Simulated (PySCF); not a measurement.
Spectrum to structure. Computed with TDDFT CAM-B3LYP/def2-SVPD, vertical, gas phase, core orbitals frozen in the response in PySCF 2.14.0, density-fitted response routines. Geometries: PBE0-D3(BJ)/def2-SVP, one conformer each.

| state | E (eV) | f | main configurations (H = HOMO, L = LUMO) |
| --- | --- | --- | --- |
| S1 | 4.99 | 0.0001 | H→L (94%) |
| S2 | 5.86 | 0.0014 | H-2→L (88%) |
| S3 | 5.94 | 0.122 | H-1→L (74%) |
| S4 | 6.79 | 0.0004 | H-1→L+1 (19%), H-1→L+2 (18%), H-1→L+6 (15%) |
| S5 | 7.39 | 0.129 | H-3→L (90%) |
| S6 | 7.57 | 0.025 | H→L+1 (72%), H→L+4 (9%) |

**Question.** Which structure fits?
A. `CCCC#CC(=O)OC`
B. `CCCc1ccoc1`
C. `O=C1C=CC=CC1=O`

**Answer.** A. Its S1 lies at 4.99 eV; the nearest of the others has S1 at 6.20 eV. S1 is HOMO→LUMO (94%). Löwdin shares by element: HOMO carbon 64% or more, oxygen 22% or more; LUMO carbon 57% or more, oxygen 20% or more (atoms not listed hold the other 22%). At the same level the other candidates give, for their lowest levels:
- `CCCc1ccoc1`: 6.20 eV (f 0.139); 6.48 eV (f 0.003); 6.82 eV (f 0.005); 7.07 eV (f 0.032); 7.25 eV (f 0.036); T1 4.04 eV; HOMO -7.81, LUMO 1.32 eV
- `O=C1C=CC=CC1=O`: 2.10 eV (f 0.000); 3.36 eV (f 0.054); 3.45 eV (f 0.000); 5.78 eV (f 0.001); 6.04 eV (f 0.095); T1 1.64 eV; HOMO -8.96, LUMO -2.76 eV

The values belong to the conformer `[CH3:1][CH2:2][CH2:3][C:4]#[C:5][C:6](=[O:7])[O:8][CH3:9]`: C1–C2–C3–C4 62°, C5–C6–O8–C9 179°.
Triplets come from the Tamm–Dancoff approximation.

Time and hardware: 3 timed runs behind this (TDDFT CAM-B3LYP/def2-SVPD; inputs of 12 to 19 atoms) took 1.9 to 2.1 min of wall time each, on one thread (processor not recorded).
